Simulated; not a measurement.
Al2(mu-Cl)2(Me)4 (C4H12Al2Cl2), SMILES [CH3][Al]([CH3])[Cl].[CH3][Al]([CH3])[Cl] (of the two monomers; the molecule is their bridged dimer), neutral, multiplicity 1.

Coordinates come from a PBE0-D3(BJ)/def2-SVP optimisation. The isomer is the one that the SMILES or the coordinates give; other isomers of the formula were not compared.

Two levels are set side by side: PBE/def2-SVPD and PBE0/def2-SVPD. Energy differences of separate SCF runs at the same geometry; the states with an electron removed or added have multiplicity 2 and 2. Differences are taken from unrounded values.

| quantity | PBE0 |
|---|---|
| vertical ionisation energy (eV) | 9.25 |
| vertical singlet–triplet gap (eV) | 6.53 |

What does PBE give, and how far is it from PBE0? (The exact figures need the calculation; the answer reports its results.)


```tsv
quantity	PBE	PBE minus PBE0
vertical ionisation energy (eV)	8.66	-0.59
vertical singlet–triplet gap (eV)	5.73	-0.80
```
